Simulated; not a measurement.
Reactions of CH5AlF2Ge, SMILES `[CH3][Ge]([F])([F])[AlH2]`.

Program: an electronic-structure code. Geometries: PBE0-D4/def2-TZVP. ΔE: electronic, gas phase. CCSD(T)/CBS is the MP2 limit (def2-TZVPP, def2-QZVPP) plus CCSD(T) − MP2 in def2-TZVPP, frozen cores. This one scheme is used for every species. DFT in def2-TZVPP. For Ge outer-core shells are correlated without core-valence functions, which leaves a few kJ/mol of doubt a bond. Scalar relativity is left out up to krypton. Each species was taken in one conformer, which may not be the lowest.

```tsv
reaction	ωB97M-V (kJ/mol)	CCSD(T)/CBS(def2) (kJ/mol)
`[CH3][Ge]([F])([F])[AlH2]` + `C=COC` → `C=C[O][AlH2]` + `[CH3][Ge]([CH3])([F])[F]`	-201	-204
`[CH3][Ge]([F])([F])[AlH2]` + `CCCS` → `CCC[S][AlH2]` + `[CH3][GeH]([F])[F]`	-94	-95
`[CH3][Ge]([F])([F])[AlH2]` + `C[Si](O)(F)F` → `C[Si](F)(F)[O][AlH2]` + `[CH3][GeH]([F])[F]`	-143	-144
`[CH3][Ge]([F])([F])[AlH2]` + propene → `C/C=[CH]/[AlH2]` + `[CH3][GeH]([F])[F]`	8	10
`[CH3][Ge]([F])([F])[AlH2]` + `C[SiH](O)F` → `O[SiH](F)[AlH2]` + `[CH3][Ge]([CH3])([F])[F]`	49	42
`[CH3][Ge]([F])([F])[AlH2]` → `[F][AlH2]` + `[CH3][Ge][F]`	9	13
```

Largest T1 diagnostic: 0.013, for `[CH3][Ge][F]`.

Wall times of runs on species here (4 to 14 atoms): PBE0-D4/def2-TZVPP single point (15 runs), 0.3 to 4.9 s each; PBE0-D4/def2-TZVP vibrational analysis (12 runs), 3 s to 2.7 min each. They ran on 2 to 4 threads of various AMD EPYC, Arm Neoverse and Intel Xeon processors (where recorded). Some hosts were shared, and the program was a development build.
